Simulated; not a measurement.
Gas-phase electronic energies from the program, PBE0-D4/def2-TZVP geometries. CCSD(T)/CBS adds triple-zeta CCSD(T) − MP2 to the extrapolated MP2 energy (def2 sets, frozen cores). This one scheme is used for every species. DFT in def2-TZVPP. Each species was taken in one conformer, which may not be the lowest.

Reaction (ligand exchange at a B–C bond): `N#CB(Cl)Cl` + `O[SiH3]` → `[SiH3]OB(Cl)Cl` + `C#N`

```csv
species,BLYP-D4 energy (Eh)
`N#CB(Cl)Cl`,-1038.22901
`O[SiH3]`,-367.18220
`[SiH3]OB(Cl)Cl`,-1312.00260
`C#N`,-93.44505
```

Task: Work out ΔE.

Result: ΔE = (-1312.00260) + (-93.44505) − (-1038.22901) − (-367.18220) = -0.03644 Eh = -95.7 kJ/mol. CCSD(T)/CBS gives -103.3 kJ/mol.

Largest T1 diagnostic among the species: 0.014.

From PBE to PBE0 (25 % exact exchange), in def2-TZVPP and without D4, ΔE moves by −7.3 kJ/mol. Leaving LDA and LC-ωPBE aside and taking each functional with its dispersion term where it has one, the values, not all of them listed here, spread over 20.7 kJ/mol, from BHLYP-D4 to revPBE-D4. LDA lies −8.8 kJ/mol from PBE without D4. In def2-TZVPP, CCSD(T) changes the Hartree–Fock value by +12.4 kJ/mol (the triples alone add +2.4 kJ/mol) and MP2 changes it by +15.2 kJ/mol.

Wall-clock times of runs on species here (3 to 8 atoms): revPBE-D4/def2-TZVPP single point (4 runs), 0.25 to 1.9 s each; PBE0-D4/def2-TZVP vibrational analysis (4 runs), 3.6 s to 1.7 min each. They ran on 2 to 4 threads of AMD EPYC 7R13 or Arm Neoverse V2 (where recorded). Some hosts were shared with other jobs. The program was a development build.
